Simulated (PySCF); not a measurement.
Isomers of C3H2O. Gas-phase values, no solvent. Strings in code marks are SMILES.

The HOMO–LUMO gap from two functionals at the same geometries (B3LYP-D3(BJ)/def2-TZVP), both in PySCF: PBE-D3(BJ)/def2-TZVP and B3LYP-D3(BJ)/def2-TZVP. B3LYP has the VWN-RPA correlation part, as in Gaussian. 

| species | B3LYP-D3(BJ)/def2-TZVP (eV) |
|---|---|
| `C(C#C)=O` | 5.52 |
| `O=C=C=C` | 3.69 |
| `O=c1cc1` | 5.34 |

Q: What does PBE-D3(BJ)/def2-TZVP give for each?

A: 
- `C(C#C)=O`: 3.24
- `O=C=C=C`: 1.93
- `O=c1cc1`: 3.26
Over these rows, drawn at random from the members with no instability flagged (it was tested for open shells, ions and some series alone), PBE minus B3LYP-D3(BJ): mean -2.03 eV, from -2.27 eV to -1.75 eV.
